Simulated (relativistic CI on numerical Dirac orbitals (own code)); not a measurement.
**Level scheme of Md71+**

Calculated at this level of theory: Dirac-Coulomb-Breit CI, separate exchange-only KLI orbitals for each configuration, model QED (radiative potential, 1s self-energy scaled to tabulated hydrogen-like ionisation energies), unscaled Slater integrals (own radial code, finite nucleus).

Configurations in the expansion (outside the closed core [Ar]): 3d10.4s2, 3d10.4s.4p, 3d10.4p2, 3d10.4s.4d, 3d10.4s.4f, 3d10.4d2, 3d10.4p.4d, 3d10.4f2, 3d10.4p.4f, 3d10.4d.4f, 3d10.4s.5s, 3d10.4s.5p, 3d10.4s.5d, 3d10.4s.5f, 3d10.4s.5g, 3d10.4s.6s, 3d10.4s.6p, 3d10.4s.6d, 3d9.4s2.4p, 3d10.4s.6f, 3d10.4s.7s, 3d9.4s2.4d, 3d9.4s2.4f, 3d9.4s2.5s, 3d9.4s2.5p, 3d9.4s2.5d. Double excitations out of closed p, d and f shells are left out; levels of such configurations are missing from the list, as are those of other unlisted configurations, and high levels can miss mixing partners. These lack a partner that the ground configuration has and come out too high: 3d9.4s2.4p, 3d9.4s2.4d, 3d9.4s2.4f, 3d9.4s2.5s, 3d9.4s2.5p.

| No. | Configuration | Term | J | E (eV) | % | Next component (%) | Lifetime (s) |
| --- | --- | --- | --- | --- | --- | --- | --- |
| 1 | 3d10.4s2 | 1S | 0 | 0.00 | 100 |  |  |
| 2 | 3d10.4s.4p | 3P° | 0 | 156.21 | 100 |  |  |
| 3 | 3d10.4s.4p | 3P° | 1 | 169.12 | 70 | 30 1P° | 1.89e-11 |
| 4 | 3d10.4p2 | 3P | 0 | 354.50 | 68 | 32 1S | 3.56e-12 |
| 5 | 3d10.4s.4p | 3P° | 2 | 691.97 | 100 |  | 1.23e-09 |
| 6 | 3d10.4s.4p | 1P° | 1 | 717.98 | 70 | 30 3P° | 8.97e-14 |
| 7 | 3d10.4p2 | 3P | 1 | 878.82 | 100 |  | 1.18e-13 |
| 8 | 3d10.4p2 | 1D | 2 | 880.68 | 63 | 32 3P | 2.04e-13 |
| 9 | 3d10.4s.4d | 3D | 1 | 950.00 | 100 |  | 9.44e-14 |
| 10 | 3d10.4s.4d | 3D | 2 | 958.55 | 68 | 28 1D | 7.30e-14 |
| 11 | 3d10.4s.4d | 3D | 3 | 1054.16 | 100 |  | 7.60e-13 |
| 12 | 3d10.4s.4d | 1D | 2 | 1067.46 | 68 | 31 3D | 5.75e-13 |
| 13 | 3d10.4p.4d | 3F° | 2 | 1114.06 | 75 | 20 1D° | 6.27e-12 |
| 14 | 3d10.4p.4d | 3D° | 1 | 1142.47 | 51 | 31 1P° | 7.13e-14 |
| 15 | 3d10.4p.4d | 3P° | 2 | 1234.02 | 48 | 35 3D° | 7.08e-13 |
| 16 | 3d10.4p.4d | 3F° | 3 | 1235.12 | 47 | 29 1F° | 8.88e-13 |
| 17 | 3d10.4s.4f | 3F° | 2 | 1317.22 | 100 |  | 9.47e-13 |
| 18 | 3d10.4s.4f | 3F° | 3 | 1319.38 | 70 | 30 1F° | 1.20e-12 |
| 19 | 3d10.4s.4f | 3F° | 4 | 1348.81 | 100 |  | 2.03e-12 |
| 20 | 3d10.4s.4f | 1F° | 3 | 1356.74 | 68 | 30 3F° | 1.66e-12 |
| 21 | 3d10.4p2 | 3P | 2 | 1417.60 | 65 | 34 1D | 6.05e-14 |
| 22 | 3d10.4p2 | 1S | 0 | 1431.52 | 67 | 32 3P | 6.27e-14 |
| 23 | 3d10.4p.4f | 3G | 3 | 1488.95 | 73 | 19 1F | 9.16e-13 |
| 24 | 3d10.4p.4f | 3F | 2 | 1499.61 | 46 | 32 1D | 8.48e-13 |
| 25 | 3d10.4p.4f | 3D | 3 | 1526.60 | 53 | 30 3F | 1.50e-12 |
| 26 | 3d10.4p.4f | 3G | 4 | 1528.17 | 42 | 32 1G | 1.92e-12 |
| 27 | 3d10.4p.4d | 3D° | 2 | 1661.33 | 52 | 23 1D° | 5.39e-14 |
| 28 | 3d10.4p.4d | 3P° | 0 | 1666.34 | 100 |  | 5.45e-14 |
| 29 | 3d10.4p.4d | 3P° | 1 | 1668.36 | 57 | 38 3D° | 5.42e-14 |
| 30 | 3d10.4p.4d | 3F° | 3 | 1669.54 | 50 | 36 1F° | 5.43e-14 |

Energies count from the lowest computed level; ° marks odd parity; lifetimes are radiative, by E1, M1, E2, M2, E3 decay to levels of this space only; some are left blank where a channel outside the calculation adds to the decay or the decay crosses a small, uncertain gap.

The mean weight of the leading LS term, summed over parents, in these 30 levels is 72 %, and that of the leading jj configuration (from the same eigenvectors) 99 %, so jj coupling describes them better and the LS labels are nominal.

At this charge energies of transitions that change n are usually good to better than 1 %, and those within a shell (Δn = 0) to a few per cent.

LS names give the leading component of a level, which can be under half, so a name can repeat, a term be missing and a line seem to break the LS rules.

Cost: the run behind this took 1.6 s of wall time on one thread of AMD EPYC 9R45 (Zen 5). The host was shared with other jobs.
